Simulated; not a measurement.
Problem. The mean radii <r> (bohr) of the occupied orbitals of an atom or ion are listed with their occupations. All-electron calculation, Dirac Kohn-Sham, PBEsol, spin-unpolarised, spherical densities, finite nucleus; Fermi nuclear charge, rms radius of each element as measured or else 0.836 A^(1/3) + 0.57 fm. Program: a radial shooting solver on a logarithmic mesh with Libxc functionals.

| orbital | occ. | <r> |
|---|---|---|
| 1s1/2 | 2 | 0.01201 |
| 2s1/2 | 2 | 0.04949 |
| 2p1/2 | 2 | 0.03951 |
| 2p3/2 | 4 | 0.05089 |
| 3s1/2 | 2 | 0.1294 |
| 3p1/2 | 2 | 0.1209 |
| 3p3/2 | 4 | 0.1412 |
| 3d3/2 | 4 | 0.1211 |
| 3d5/2 | 6 | 0.1270 |
| 4s1/2 | 2 | 0.2793 |
| 4p1/2 | 2 | 0.2760 |
| 4p3/2 | 4 | 0.3149 |
| 4d3/2 | 4 | 0.3085 |
| 4d5/2 | 6 | 0.3196 |
| 4f5/2 | 6 | 0.3022 |
| 4f7/2 | 8 | 0.3075 |
| 5s1/2 | 2 | 0.5675 |
| 5p1/2 | 2 | 0.5841 |
| 5p3/2 | 4 | 0.6659 |
| 5d3/2 | 4 | 0.7281 |
| 5d5/2 | 6 | 0.7562 |
| 6s1/2 | 2 | 1.257 |
| 6p1/2 | 2 | 1.403 |
| 6p3/2 | 4 | 1.698 |
| 5f5/2 | 6 | 1.105 |
| 7s1/2 | 2 | 3.834 |
| 5f7/2 | 6 | 1.157 |

Name the element and its charge. Open shells, if any, fill j = l - 1/2 first.

Solution. Z = 100, fermium, charge 0: Fm in [Rn] 5f12 7s2. The 1s radius gives Z: for a bare nucleus <r> = (2 gamma + 1)/(2Z) with gamma = sqrt(1 - (Z/c)^2), 0.01184 bohr for Z = 100, and screening makes it slightly larger (0.01201 here). The occupations add up to 100, and the charge is Z minus that.

Cost: the calculation behind this took 2.8 s of wall time on one thread (processor not recorded).
